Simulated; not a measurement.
A nudged elastic band was laid between two geometries of CHF$_{2}$NSi (6 atoms, charge 0, multiplicity 1).

Method: RKS PBE-D4/6-31G*.

```json
{
 "movable images": "7",
 "climbing image": "yes",
 "spring": "5.0 eV/Å²",
 "optimiser": "quadratic models (default)",
 "start path": "through a guess of the saddle point",
 "force threshold": "0.03 eV/Å",
 "iteration limit": "60",
 "end points": "relaxed"
}
```

Image 0:

```xyz
6
Properties=species:S:1:pos:R:3
F 1.493 -1.653 0.799
C 0.543 -0.833 0.353
N -0.668 -1.120 0.002
Si -0.286 0.636 -0.191
F -0.107 1.244 -1.674
H -0.934 1.663 0.664
```

Image 8:

```xyz
6
Properties=species:S:1:pos:R:3
F 0.845 -1.664 0.650
C 0.522 -0.422 0.280
N -0.544 0.189 0.642
Si 0.596 1.276 -0.711
F -0.066 0.746 -2.126
H -1.311 -0.190 1.218
```

Question: Which bonds break or form, and what moves?

Answer: Bonds broken: Si4–H6. Bonds formed: N3–H6.

Question: What energy profile does the band end with?

Answer: The forces met the threshold. The highest image is number 3 of 0 to 8, 137.4 kJ/mol above the first end and 121.5 kJ/mol above the last; the last end lies 15.9 kJ/mol above the first. The profile has 2 maxima (images 3, 6) with wells between them (image 5): this band takes more than one step, which may be the mechanism or a detour left from its start path. The order of the stationary point at the top wasn't checked. The orbitals stay closed-shell, which can raise the energy where a bond breaks towards radicals; this wasn't checked here.

```
image  path coordinate (Å)  energy (kJ/mol)  Si4–H6 (Å)  N3–H6 (Å)
    0                 0.00              0.0        1.48       2.87
    1                 0.54             34.5        1.46       2.52
    2                 1.08             97.9        1.48       2.14
    3                 1.62            137.4        1.59       1.58
    4                 2.14             66.0        2.01       1.09
    5                 2.65             48.8        2.32       1.05
    6                 3.17             67.2        2.76       1.01
    7                 3.69             65.9        2.93       1.00
    8                 4.20             15.9        3.08       1.03
```

Question: What is the geometry of the highest image?

Answer: 
```xyz
6
Properties=species:S:1:pos:R:3
F 1.371 -1.586 0.435
C 0.405 -0.677 0.389
N -0.828 -0.795 0.608
Si 0.173 1.122 -0.165
F 0.142 1.143 -1.798
H -1.221 0.729 0.485
```

Run time: 4.8 min on 1 thread of Intel(R) Xeon(R) Platinum 8488C (Sapphire Rapids), with other jobs on the host, peak memory 0.17 GiB.
